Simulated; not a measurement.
The numbers below are computed, except where a source is named.
Rn58+, configuration [Ar] 3d10.

Code: a radial shooting solver on a logarithmic mesh with Libxc functionals. Model: scalar-relativistic Kohn-Sham, SCAN, spin-polarised, spherical densities, finite nucleus; meta-GGA in the generalised Kohn-Sham scheme; Fermi nuclear charge, rms radius 5.6915 fm.

Energy parts (hartree):
part                       energy
total                 -20757.8650
kinetic                24128.2603
electron-nucleus      -47916.2557
Hartree                 3319.1744
exchange-correlation    -289.0441

Orbitals (lengths in bohr, moments of r in powers of bohr; r(max) is where P^2 peaks):
[
 {"orbital": "1s", "occ.": "2", "eigenvalue (hartree)": "-3754.595", "r(max)": "0.009124", "<r^4>": "2.784e-07", "<r>": "0.01504"},
 {"orbital": "2s", "occ.": "2", "eigenvalue (hartree)": "-787.3596", "r(max)": "0.05332", "<r^4>": "0.00003885", "<r>": "0.06308"},
 {"orbital": "2p", "occ.": "6", "eigenvalue (hartree)": "-687.0706", "r(max)": "0.04482", "<r^4>": "0.00003321", "<r>": "0.05781"},
 {"orbital": "3s", "occ.": "2", "eigenvalue (hartree)": "-281.7102", "r(max)": "0.1490", "<r^4>": "0.001262", "<r>": "0.1597"},
 {"orbital": "3p", "occ.": "6", "eigenvalue (hartree)": "-252.8537", "r(max)": "0.1496", "<r^4>": "0.001395", "<r>": "0.1614"},
 {"orbital": "3d", "occ.": "10", "eigenvalue (hartree)": "-226.4626", "r(max)": "0.1215", "<r^4>": "0.001023", "<r>": "0.1455"}
]

The highest occupied level is 3d at -6162.4 eV. Summed over all electrons, <r^2> = 0.5196 bohr^2, which gives a Langevin (diamagnetic) susceptibility term of -0.411 x 10^-6 cm^3/mol. For comparison, the ionisation energy in NIST's Atomic Spectra Database is 6169 eV (theoretical). In exact Kohn-Sham theory the highest level is minus the ionisation energy, but local and semilocal functionals leave it too shallow, through self-interaction and a potential that decays too fast; potentials with the right tail come closer. The density falls to 0.001 e/bohr^3 at r = 0.55 bohr. The electron density at the nucleus is 4.062e+06 e/bohr^3 (large components only).

Beside tabulated values, note that scalar-relativistic runs lack spin-orbit coupling.

Empty levels of this run are not shown, since the potential may be unsettled where no density lies.

Time and hardware: the calculation behind this took 0.15 s (wall time) on one thread (processor not recorded).
